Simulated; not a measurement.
A set of 12 reactions (isomerisation), with CCSD(T)/CBS values in kJ/mol:

```json
{"reaction": "`C=C(C)SC` → `CC/C=C/S`", "ΔE": "0.4"}
{"reaction": "`[SiH3]O/C=[CH]\\[GaH2]` → `C[C](=O)[GaH][SiH3]`", "ΔE": "51.7"}
{"reaction": "`CO[SiH](C)N` → `CN([SiH3])CO`", "ΔE": "228.4"}
{"reaction": "`COCC(F)(F)F` → `OC(CF)C(F)F`", "ΔE": "-1.1"}
{"reaction": "`BO/C=N\\[SiH3]` → `CB1O[SiH]1N`", "ΔE": "-158.6"}
{"reaction": "`C[SiH2][GaH][NH2]` → `C[SiH](N)[GaH2]`", "ΔE": "21.6"}
{"reaction": "`C[SiH2]C(F)(F)Cl` → `C[Si@H](F)[C@@H](F)Cl`", "ΔE": "-193.9"}
{"reaction": "`C[C@@H]1C=N[Si@H]1F` → `CC[Si]1(F)C=N1`", "ΔE": "56.5"}
{"reaction": "`C[C@@H]1C=N[Si@H]1F` → `C[Si](C)(F)C#N`", "ΔE": "-143.2"}
{"reaction": "`F[CH]1[CH2][GeH2]1` → `C[CH2][Ge][F]`", "ΔE": "-235.3"}
{"reaction": "`CO[SiH](F)Cl` → `O[SiH](Cl)CF`", "ΔE": "172.4"}
{"reaction": "`CCC1CCCC1` → `C=C(CC)C(C)C`", "ΔE": "56.1"}
```

Calculated with an electronic-structure code (gas phase, PBE0-D4/def2-TZVP geometries, no zero-point term in ΔE). CCSD(T)/CBS is the MP2 limit (def2-TZVPP, def2-QZVPP) plus CCSD(T) − MP2 in def2-TZVPP, frozen cores. Double bonds are as drawn, so ΔE can hold a change between cis and trans. DFT in def2-TZVPP. B3LYP here is the variant with VWN-RPA as its local correlation; programs differ in this. For Ga, Ge outer-core shells are correlated without core-valence functions, which leaves a few kJ/mol of doubt a bond. Scalar relativity is left out up to krypton. One conformer a species, not always the lowest. Close contacts that the SMILES don't draw, and that count in the energies: H···Ga 2.02 Å in `[SiH3]O/C=[CH]\[GaH2]`.

Give the mean, mean absolute and largest difference (level minus CCSD(T)/CBS, kJ/mol) for: r2SCAN-D4, PBE0-D4, B3LYP-D4, B2PLYP, r2SCAN, PBE0, SCS-MP2/def2-TZVPP, CCSD/def2-TZVPP, CCSD(T)/def2-TZVPP, HF/def2-QZVPP, MP2/def2-QZVPP, SCS-MP2/def2-QZVPP, MP2/CBS(def2), CCSD/CBS(def2). (Best estimate.)

The calculation gave: 
```tsv
level	mean	mean absolute	largest
r2SCAN-D4	1.5	6.6	13.7
PBE0-D4	1.5	10.5	24.6
B3LYP-D4	-2.2	7.8	19.3
B2PLYP	-1.5	5.1	12.5
r2SCAN	1.4	6.8	-14.1
PBE0	1.2	11.1	23.9
SCS-MP2/def2-TZVPP	0.8	4.4	13.7
CCSD/def2-TZVPP	0.7	3.9	10.8
CCSD(T)/def2-TZVPP	1.0	3.8	9.0
HF/def2-QZVPP	1.8	14.2	55.8
MP2/def2-QZVPP	1.0	4.6	-9.1
SCS-MP2/def2-QZVPP	0.2	3.7	-10.2
MP2/CBS(def2)	0.5	4.9	-12.7
CCSD/CBS(def2)	-0.4	2.2	-5.2
```

The largest T1 diagnostic in the set is 0.017, for `C[C](=O)[GaH][SiH3]` (customary mark 0.02).

CCSD(T)/CBS is a level of theory with its own doubt, and the functionals carry their triple-zeta basis error, so these figures describe this set and don't rank the functionals.

Wall times of runs on species here (9 to 21 atoms): PBE0-D4/def2-TZVPP single point (23 runs), 1.3 to 6 s each on 2 to 8 threads, plus one NVIDIA H100 GPU for 2 of the runs; B3LYP-D4/def2-TZVPP single point (23 runs), 2.1 to 9 s each on 2 to 8 threads, plus one NVIDIA H100 GPU for 2 of the runs; PBE0-D4/def2-TZVP relaxation (23 runs), 12 s to 2.2 min each on 2 to 8 threads, plus one NVIDIA H100 GPU for 2 of the runs; PBE0-D4/def2-TZVP vibrational analysis (18 runs), 58 s to 5 min each on 4 to 8 threads. They ran on various AMD EPYC, Arm Neoverse and Intel Xeon processors. The hosts and some GPUs were shared, so the times are rough. The program was a development build.
